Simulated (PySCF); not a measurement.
## Substituent chemical shifts

Parent skeleton `[F:1][CH:2]1[CH2:3][SiH2:4][S:5][CH2:6][S:7]1`; one hydrogen on atom 3 is replaced by X. Hydrogens on one atom are averaged.

Non-relativistic, single conformer, isolated molecule, averaged over atoms made equivalent by symmetry, fast rotation or ring inversion. Coordinates at the GFN2-xTB level; σ from GIAO-PBE0/pcSseg-1; PySCF.

δ = σ(ref) − σ, references computed at the same level: CFCl3 for $^{19}$F; $^{13}$C, $^{29}$Si, $^{1}$H against TMS; $^{33}$S against CS2.

Known members:
```tsv
X	F1	C2	C3	Si4	S5	C6	S7	H(C2)	H(C3)
C(S)CH3	-192.6	100.5	68.2	-18.9	-89.8	34.8	113.1	6.31	4.47
```

Four more derivatives gave (δ, ppm):
| compound | F1 | C2 | C3 | Si4 | S5 | C6 | S7 | H(C2) | H(C3) |
| --- | --- | --- | --- | --- | --- | --- | --- | --- | --- |
| 1 | -195.8 | 104.4 | 40.8 | -35.8 | -99.0 | 34.4 | 113.1 | 6.09 | 0.41 |
| 2 | -175.3 | 104.0 | 29.2 | -30.0 | -133.5 | 33.8 | 66.5 | 6.01 | 2.07 |
| 3 | -198.0 | 99.2 | 40.4 | -39.1 | -113.8 | 34.0 | 102.9 | 6.21 | 2.12 |
| 4 | -198.8 | 105.5 | 29.4 | -31.3 | -102.8 | 34.1 | 114.5 | 5.78 | 1.50 |

Question: Their substituents are CH3, CHF2, SSiH3, cPr. Which is which?

Answer: 1: X = cPr (F[C@@H]1SCS[SiH2][C@@H]1C1CC1); 2: X = SSiH3 (F[C@@H]1SCS[SiH2][C@H]1S[SiH3]); 3: X = CHF2 (FC(F)[C@@H]1[SiH2]SCS[C@@H]1F); 4: X = CH3 (C[C@@H]1[SiH2]SCS[C@@H]1F).

Unscaled 19F shifts against computed CFCl3 carry errors that often reach 10 to 50 ppm.

Cost: 5 timed runs behind this (PBE0/pcSseg-1 NMR shielding; inputs of 17 to 21 atoms) took 35 s to 2.4 min of wall time each (median 1.8 min), on one thread of Arm Neoverse N1 or Intel Xeon Platinum 8488C. The hosts were shared, so the times are rough.
